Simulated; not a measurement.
Problem. All-electron calculation, scalar-relativistic Kohn-Sham, LB94 model potential, spin-unpolarised, spherical densities, finite nucleus; Fermi nuclear charge, rms radius of each element as measured or else 0.836 A^(1/3) + 0.57 fm. Program: a radial shooting solver on a logarithmic mesh with Libxc functionals. Response by self-consistent Sternheimer equations with the Hartree and adiabatic LDA kernel, the relativistic mass of each level held fixed and spin-orbit coupling left out. For heavy and open-shell atoms this level of theory can miss by tens of per cent. Rank S2+, Ge3+, Es, Ti+, Yb+, Tl, U, Yb2+ (NIST ground configurations) by static dipole polarisability, largest first.

Solution. U 114.9, Es 83.07, Tl 46.24, Yb+ 39.21, Ti+ 34.54, S2+ 7.239, Yb2+ 6.750, Ge3+ 4.808 bohr^3.

Time and hardware: 8 timed runs behind this needed 0.32 to 1.8 s of wall time each (median 1.1 s), on one thread (processor not recorded).
